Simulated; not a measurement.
Steps of a relaxation of CH₄F₂OSi₂, SMILES `FC1(F)O[SiH2][SiH2]1` with RKS PBE-D4/def2-SVP.

```sh
$ dft run in.yaml --threads 4 --pin off --events-out ev --progress --plain --max-ram 10444MiB
```

```yaml
crystal:
  periodic: [false, false, false]
  atoms:
    - {symbol: F, position_ang: [-2.272600, -0.532000, 0.336000]}
    - {symbol: C, position_ang: [-1.013200, -0.642700, 0.043900]}
    - {symbol: F, position_ang: [-0.738800, -1.943200, 0.211100]}
    - {symbol: O, position_ang: [-0.583600, -0.123700, -1.287500]}
    - {symbol: Si, position_ang: [0.946600, 0.211500, -0.993600]}
    - {symbol: Si, position_ang: [0.112300, 0.589600, 1.033800]}
    - {symbol: H, position_ang: [1.413400, 1.409700, -1.744100]}
    - {symbol: H, position_ang: [1.831000, -0.968800, -1.165800]}
    - {symbol: H, position_ang: [0.844000, 0.013300, 2.251800]}
    - {symbol: H, position_ang: [-0.456100, 1.935200, 1.317400]}
basis:
  gaussian: {orbitals: def2-SVP}
hamiltonian: {xc: pbe, dispersion: d4}
relax: {f_tol: 0.03, max_steps: 200}
```

Positions (Å) and forces (eV/Å) along the path, 13 of 15 steps:

```xyz
10
step=1 energy=-24309.2117 eV
F    -2.273   -0.532    0.336   -2.665    0.566   -0.832
C    -1.013   -0.643    0.044    1.668    1.381    0.373
F    -0.739   -1.943    0.211    0.742   -0.884   -0.640
O    -0.584   -0.124   -1.288   -5.415   -2.332    0.048
Si    0.947    0.211   -0.994    4.625    1.550   -0.129
Si    0.112    0.590    1.034    1.372   -0.411    1.915
H     1.413    1.410   -1.744    0.085   -0.014   -0.434
H     1.831   -0.969   -1.166    0.342   -0.158   -0.100
H     0.844    0.013    2.252   -0.458    0.208   -0.139
H    -0.456    1.935    1.317   -0.294    0.095   -0.062
10
step=2 energy=-24309.9402 eV
F    -2.338   -0.485    0.235   -0.436    0.490   -0.127
C    -1.014   -0.601    0.102    0.094    0.067   -1.289
F    -0.762   -1.927    0.204    0.401   -0.514    0.294
O    -0.607   -0.206   -1.259   -2.361   -0.687    0.946
Si    0.964    0.254   -1.024    2.321    0.645   -0.291
Si    0.205    0.553    1.119    0.143    0.004    0.631
H     1.383    1.382   -1.930   -0.126   -0.070    0.049
H     1.911   -0.897   -1.194    0.129    0.006   -0.044
H     0.795   -0.005    2.400   -0.133    0.065   -0.194
H    -0.455    1.881    1.350   -0.032   -0.006    0.025
10
step=3 energy=-24310.1059 eV
F    -2.361   -0.423    0.200    0.121    0.072    0.044
C    -1.025   -0.598    0.107    0.129    0.194   -0.971
F    -0.784   -1.933    0.276   -0.015   -0.155    0.173
O    -0.617   -0.248   -1.230   -0.717   -0.306    0.601
Si    1.005    0.256   -1.048    0.752    0.178    0.080
Si    0.220    0.540    1.131   -0.215    0.000    0.066
H     1.356    1.394   -1.970   -0.142   -0.072    0.053
H     1.994   -0.866   -1.244   -0.050    0.072   -0.038
H     0.762   -0.030    2.410    0.044    0.008   -0.020
H    -0.467    1.858    1.370    0.092    0.009    0.013
10
step=4 energy=-24310.1610 eV
F    -2.364   -0.381    0.154    0.072   -0.057    0.093
C    -1.029   -0.602    0.081   -0.015    0.060   -0.179
F    -0.823   -1.941    0.327   -0.106    0.001    0.075
O    -0.606   -0.311   -1.220    0.129   -0.009    0.026
Si    1.030    0.256   -1.033    0.085    0.004    0.043
Si    0.202    0.527    1.141   -0.141    0.033   -0.080
H     1.293    1.402   -1.967   -0.069   -0.027    0.029
H     2.044   -0.831   -1.273   -0.048    0.046   -0.007
H     0.764   -0.043    2.410    0.039   -0.024   -0.003
H    -0.428    1.873    1.383    0.055   -0.029    0.003
10
step=5 energy=-24310.1415 eV rejected
F    -2.370   -0.332    0.075   -0.065    0.103   -0.185
C    -1.044   -0.611    0.067    0.029   -0.169    0.087
F    -0.937   -1.938    0.436    0.056    0.118   -0.036
O    -0.515   -0.438   -1.204   -0.364   -0.204   -0.164
Si    1.065    0.265   -1.001   -0.164    0.075   -0.029
Si    0.141    0.537    1.120    0.555   -0.010    0.233
H     1.163    1.438   -1.936    0.142   -0.084   -0.023
H     2.124   -0.771   -1.252    0.067    0.117   -0.034
H     0.814   -0.126    2.293   -0.152    0.124    0.069
H    -0.357    1.925    1.405   -0.104   -0.069    0.083
10
step=7 energy=-24310.1796 eV
F    -2.363   -0.312    0.085    0.033    0.042   -0.049
C    -1.038   -0.607    0.069   -0.029   -0.201    0.072
F    -0.933   -1.936    0.430   -0.008    0.131   -0.051
O    -0.541   -0.438   -1.221    0.010   -0.004    0.018
Si    1.046    0.261   -1.026   -0.050   -0.016   -0.006
Si    0.183    0.523    1.128    0.080    0.038    0.022
H     1.196    1.424   -1.963    0.012   -0.026   -0.002
H     2.128   -0.752   -1.270    0.000    0.031   -0.024
H     0.791   -0.097    2.354   -0.027    0.013   -0.007
H    -0.386    1.883    1.417   -0.021   -0.009    0.027
10
step=8 energy=-24310.1775 eV rejected
F    -2.307   -0.192    0.014   -0.475   -0.006   -0.014
C    -1.030   -0.622    0.074    0.496    0.444   -0.030
F    -1.043   -1.907    0.503   -0.152   -0.476    0.099
O    -0.475   -0.567   -1.208    0.090    0.011    0.022
Si    1.046    0.258   -1.035   -0.034    0.000   -0.047
Si    0.197    0.527    1.124   -0.058   -0.046   -0.022
H     1.116    1.411   -1.990    0.008    0.038   -0.029
H     2.196   -0.671   -1.286    0.042   -0.011    0.011
H     0.815   -0.131    2.322    0.034    0.009    0.013
H    -0.432    1.842    1.485    0.049    0.037   -0.002
10
step=9 energy=-24310.1857 eV
F    -2.346   -0.258    0.047    0.000   -0.004   -0.007
C    -1.036   -0.615    0.073    0.023   -0.065   -0.019
F    -0.994   -1.931    0.468   -0.029    0.064   -0.023
O    -0.507   -0.503   -1.213    0.032    0.009    0.071
Si    1.049    0.261   -1.028   -0.034   -0.024   -0.070
Si    0.188    0.524    1.127    0.010    0.004    0.021
H     1.158    1.418   -1.979    0.000    0.004    0.010
H     2.169   -0.706   -1.287   -0.002    0.013    0.019
H     0.799   -0.111    2.343    0.003    0.000   -0.002
H    -0.397    1.869    1.452   -0.003   -0.001    0.001
10
step=10 energy=-24310.1883 eV
F    -2.330   -0.207    0.006    0.002   -0.049    0.006
C    -1.036   -0.623    0.074    0.049    0.059   -0.024
F    -1.058   -1.923    0.503   -0.051   -0.002   -0.018
O    -0.475   -0.569   -1.204    0.050    0.015    0.064
Si    1.046    0.262   -1.036   -0.012   -0.023    0.002
Si    0.193    0.522    1.123   -0.018    0.008   -0.012
H     1.113    1.420   -1.989   -0.002   -0.019   -0.004
H     2.208   -0.663   -1.275   -0.026    0.020   -0.014
H     0.823   -0.127    2.321    0.006   -0.006   -0.001
H    -0.400    1.856    1.479    0.002   -0.004    0.000
10
step=12 energy=-24310.1898 eV
F    -2.312   -0.166   -0.039   -0.007   -0.016    0.001
C    -1.035   -0.627    0.076    0.055    0.015   -0.073
F    -1.122   -1.911    0.536   -0.015    0.007   -0.014
O    -0.437   -0.630   -1.188    0.016    0.025    0.117
Si    1.049    0.265   -1.035   -0.020   -0.033   -0.033
Si    0.192    0.523    1.123   -0.005   -0.002   -0.005
H     1.068    1.413   -2.003    0.002   -0.011    0.011
H     2.240   -0.619   -1.279   -0.024    0.018    0.002
H     0.841   -0.146    2.301   -0.004    0.003   -0.008
H    -0.401    1.848    1.510    0.003   -0.007    0.001
10
step=13 energy=-24310.1903 eV
F    -2.306   -0.155   -0.055    0.006    0.009   -0.004
C    -1.034   -0.627    0.077    0.022   -0.004   -0.065
F    -1.142   -1.905    0.547    0.002   -0.016    0.003
O    -0.423   -0.651   -1.179   -0.010    0.012    0.066
Si    1.050    0.265   -1.036   -0.016   -0.004   -0.013
Si    0.193    0.524    1.121   -0.007    0.001    0.018
H     1.053    1.411   -2.006    0.002   -0.007    0.003
H     2.249   -0.605   -1.283   -0.006    0.005    0.002
H     0.845   -0.152    2.293    0.000    0.001   -0.006
H    -0.403    1.843    1.523    0.006    0.003   -0.004
10
step=14 energy=-24310.1904 eV
F    -2.300   -0.143   -0.072    0.020    0.008   -0.002
C    -1.034   -0.629    0.078   -0.012   -0.035   -0.050
F    -1.163   -1.902    0.556    0.014    0.024   -0.004
O    -0.410   -0.671   -1.170   -0.040   -0.006    0.041
Si    1.048    0.266   -1.036    0.013    0.006    0.007
Si    0.190    0.523    1.123    0.016    0.014    0.004
H     1.037    1.409   -2.010   -0.006    0.001    0.001
H     2.258   -0.587   -1.281    0.005   -0.008   -0.003
H     0.850   -0.161    2.286   -0.002    0.003   -0.001
H    -0.394    1.845    1.529   -0.009   -0.007    0.006
10
step=15 energy=-24310.1906 eV
F    -2.296   -0.137   -0.077    0.007    0.005   -0.003
C    -1.033   -0.629    0.077    0.002   -0.026   -0.029
F    -1.169   -1.900    0.560    0.007    0.016   -0.006
O    -0.405   -0.677   -1.168   -0.030   -0.006    0.030
Si    1.049    0.266   -1.036    0.004    0.010    0.004
Si    0.191    0.524    1.122    0.007    0.008    0.008
H     1.032    1.408   -2.011    0.000   -0.001   -0.001
H     2.261   -0.585   -1.282    0.004   -0.003   -0.001
H     0.853   -0.161    2.284    0.000    0.000   -0.001
H    -0.399    1.841    1.535   -0.001   -0.002   -0.001
```

Run time 21 s (4 threads of an Arm Neoverse V1 on a shared host); peak host memory 0.16 GiB.
